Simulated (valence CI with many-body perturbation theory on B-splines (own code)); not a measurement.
Results of a calculation; reference values are marked as such.
Run record, Cn30+

Method: configuration interaction combined with many-body perturbation theory (CI+MBPT): four valence electrons over a frozen Dirac-Fock core [Xe] 4f14 5d10, a basis of 8 s, 8 p, 9 d, 9 f, 6 g, 3 h, 2 i functions for each j, with the one-electron correlation potential Σ1 (screened to all orders), the two-electron term Σ2, the three-electron term Σ3, Breit, model QED; selected single and double excitations, second order for the rest, scaled by the run's own slope (own B-spline code, finite nucleus).

Command, and the settings that its task file holds:

```sh
python run_cv.py task.json out
```

```
atom Cn  Z=112  mass_number=285  rms_radius_fm=6.0716
core [Xe] 4f14 5d10
valence 5f2 6s2
avg = 1
basis = L
breit = 1
cap = 40000
capref = 1200
cscale = 1
de = 0.0
dress = 0
eps = 2e-08
extrap = 1
h = 0.27
hh = 1
l2 = 3
lcore = 6
maxit = 60
n2 = 5
natural = 1
nlev = 60
nno = [5, 5, 6, 7, 5, 3, 2]
nroot = 26
nsp = [3, 3, 3, 2, 1, 0, 0]
pt2 = 1
qed = 1
rpa = 1
s1 = 1
s2 = 1
s3 = 1
screen = 1
tol = 2e-05
whole = 1
```

It took 6.7 min on 1 thread of Intel(R) Xeon(R) Processor @ 2.30GHz (shared host).

Log. The first blocks belong to the next ion, which gives the ionisation energy. Fields: 2J, parity (1 odd), roots, reference size, generating configurations, candidates as configurations/state functions, variational space P, stored matrix elements, Davidson steps; e2 is the range of second-order energies in hartree. The first line gives the box (bohr), its intervals, the orbitals and the steps of their self-consistent field. Window is the range of levels sought, series limit the energy at which the first omitted orbital would enter, core excitation an estimate of the first excitation out of the core, left out the lowest levels not solved, and shifts from estimates the range by which levels moved from their first estimate, all in cm⁻¹.

```
rmax 6.1 intervals 59 orbitals 82 references ['5f2 6s2', '5f4', '5f3 6s', '5f3 6p', '5f2 6s 6p'] scf 4 t 1.4
2J=9 par=1 roots 2 ref 23 generators 3 cand 3304/12204 P 1022/3692 nnz 4.6e+06 it 4
2J=9 par=1 roots 2 ref 23 generators 9 cand 8446/32115 P 1667/6073 nnz 1e+07 it 4
   second order: generators 14 cand 10230/36130 e2 -0.00004 -0.00001
2J=3 par=1 roots 2 ref 23 generators 5 cand 4377/10571 P 1208/3281 nnz 3.3e+06 it 4
2J=3 par=1 roots 2 ref 23 generators 11 cand 8845/22777 P 1967/5366 nnz 7.4e+06 it 5
   second order: generators 14 cand 9450/24258 e2 -0.00003 -0.00001
2J=5 par=1 roots 2 ref 28 generators 4 cand 4671/13707 P 1112/3926 nnz 4.7e+06 it 5
2J=5 par=1 roots 2 ref 28 generators 10 cand 9572/30476 P 1892/6569 nnz 1.1e+07 it 5
   second order: generators 16 cand 11366/34342 e2 -0.00003 -0.00002
reference levels 765, estimated 132, window 167062 1/cm; series limit 3380804, core excitation 1616521
2J=8 par=0 roots 10 ref 96 generators 9 cand 12337/112705 P 752/7995 nnz 1.4e+07 it 11
2J=8 par=0 roots 10 ref 96 generators 17 cand 28066/357503 P 2307/25603 nnz 1.3e+08 it 13
   second order: generators 25 cand 38156/497692 e2 -0.00072 -0.00016
2J=4 par=0 roots 8 ref 89 generators 10 cand 13830/116710 P 848/7997 nnz 1.5e+07 it 11
2J=4 par=0 roots 8 ref 89 generators 16 cand 22513/241029 P 2631/24920 nnz 1.3e+08 it 13
   second order: generators 23 cand 27677/315577 e2 -0.00029 -0.00009
2J=10 par=0 roots 6 ref 72 generators 5 cand 8861/84697 P 578/7968 nnz 1.7e+07 it 5
2J=10 par=0 roots 6 ref 72 generators 10 cand 20814/304201 P 1656/23251 nnz 1.3e+08 it 8
   second order: generators 17 cand 25180/382912 e2 -0.00053 -0.00016
2J=8 par=1 roots 5 ref 37 generators 4 cand 7933/87678 P 856/7998 nnz 1.2e+07 it 5
2J=8 par=1 roots 5 ref 37 generators 12 cand 30141/394785 P 2893/29119 nnz 1.3e+08 it 9
   second order: generators 20 cand 39612/544618 e2 -0.00044 -0.00014
2J=0 par=0 roots 3 ref 27 generators 6 cand 8725/20854 P 2767/6520 nnz 7.1e+06 it 4
2J=0 par=0 roots 3 ref 27 generators 12 cand 17667/48367 P 4218/9983 nnz 1.4e+07 it 5
   second order: generators 15 cand 21806/62857 e2 -0.00004 -0.00002
2J=2 par=0 roots 4 ref 50 generators 4 cand 8438/44278 P 1102/7996 nnz 1.6e+07 it 4
2J=2 par=0 roots 4 ref 50 generators 11 cand 21500/153314 P 3191/21645 nnz 9.4e+07 it 5
   second order: generators 17 cand 23081/171312 e2 -0.00011 -0.00004
2J=12 par=0 roots 7 ref 60 generators 5 cand 8412/74299 P 627/7995 nnz 1.7e+07 it 5
...
2J=16 par=1 roots 2 ref 6 generators 6 cand 15876/159803 P 3632/25400 nnz 1e+08 it 5
   second order: generators 20 cand 35344/363081 e2 -0.00012 -0.00010
2J=0 par=1 roots 2 ref 9 generators 2 cand 6301/13659 P 2867/6351 nnz 6.5e+06 it 4
2J=0 par=1 roots 2 ref 9 generators 11 cand 26209/68599 P 4395/10114 nnz 1.4e+07 it 5
   second order: generators 23 cand 47058/129730 e2 -0.00005 -0.00004
2J=20 par=0 roots 2 ref 3 generators 2 cand 2788/14904 P 1264/7992 nnz 1.7e+07 it 4
2J=20 par=0 roots 2 ref 3 generators 5 cand 10474/94016 P 2189/12616 nnz 3.8e+07 it 5
   second order: generators 12 cand 19375/202072 e2 -0.00003 -0.00003
left out: unestimated 239415, estimated 178898, shifts from estimates -57 to 52
operators 8.3
```

The Davidson iterations converged.

The last digits are not significant, and no measured levels were compared; by estimate large intervals hold to a few tenths of a per cent, small ones and those within an open d or f shell to about a per cent. Core correlation moves these levels by up to 14000 cm⁻¹, and in measured spectra 5 to 20 % of such shifts remained as error; rates that hang on mixing are uncertain with them. The start configuration was taken from a lighter ion of the sequence.

| Property | Result |
| --- | --- |
| Valence energy | -131.4752 hartree |
| Ionisation energy | 835.31 eV |
| Reference configurations for the orbitals | 5f2 6s2, 5f4, 5f3 6s, 5f3 6p, 5f2 6s 6p |
| Radial orbitals | 82 |
| Box radius | 6.079 bohr |
| Largest variational space | 30070 |
| Lowest levels | (5f5/2^4) J=4 0.000, (5f5/2^4) J=2 2.523, (5f5/2^3 5f7/2) J=5 [a] 6.730, (5f5/2^3 6s) J=4 7.600, (5f5/2^4) J=0 7.883, (5f5/2^3 5f7/2) J=4 [a] 8.312, (5f5/2^3 5f7/2) J=1 [a] 8.723, (5f5/2^3 5f7/2) J=6 [a] 9.088, (5f5/2^3 6s) J=5 9.147, (5f5/2^3 5f7/2) J=3 [a] 9.571, (5f5/2^3 5f7/2) J=7 9.661, (5f5/2^3 5f7/2) J=2 [a] 9.678, (5f5/2^3 5f7/2) J=3 [b] 9.951, (5f5/2^3 5f7/2) J=8 10.042 eV |

Levels are named by their leading jj configuration (3d3/2^4 stands for four electrons in 3d with j = 3/2), which in mixed levels can hold well under half, so a name can repeat and another be missing. Letters in brackets count levels of one name in rising energy.
